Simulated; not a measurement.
Species: the plutonium ion Pu40+. Configuration: [Kr] 4d10 4f7 6s1 (not the ground configuration). All-electron calculation, scalar-relativistic Kohn-Sham, PBE, spin-polarised, spherical densities, point nucleus; open shells are filled with parallel spins first (spin-orbit coupling, left out, can overturn this in heavy ions). Program: a radial shooting solver on a logarithmic mesh with Libxc functionals.

Normalised radial functions P(r) = r R(r), r in bohr:

```
   r/bohr * 4d down, o 6s up (the largest magnitude, 2, reaches the edge; | marks zero, & curves that meet)
 0.001572                             * o
 0.002346                             *  o
 0.003528                             *  o
 0.005305                             *  o
 0.007914                             *  o
   0.0119                             |&
  0.01775                            o| *
   0.0267                         o   |   *
  0.03983                        o    |       *
   0.0599                             o             *
  0.09007                             |     o          *
   0.1344                             |   o   *
   0.2021               *     o       |
   0.3015  *                       o  |
   0.4533            *                |            o
   0.6763                      o  *   |
    1.017            o                *
    1.529                          o  *
    2.282                             &
```

4d down: eigenvalue -2210.1 eV, 1 radial node at r = 0.158 bohr, <r> = 0.323 bohr, 90 % of the charge inside 0.473 bohr. 6s up: eigenvalue -966.69 eV, 5 radial nodes at r = 0.0147, 0.0606, 0.153, 0.321, 0.618 bohr, <r> = 0.866 bohr, 90 % of the charge inside 1.19 bohr.

Timing: the run behind this needed 0.23 s of wall time on one thread (processor not recorded).
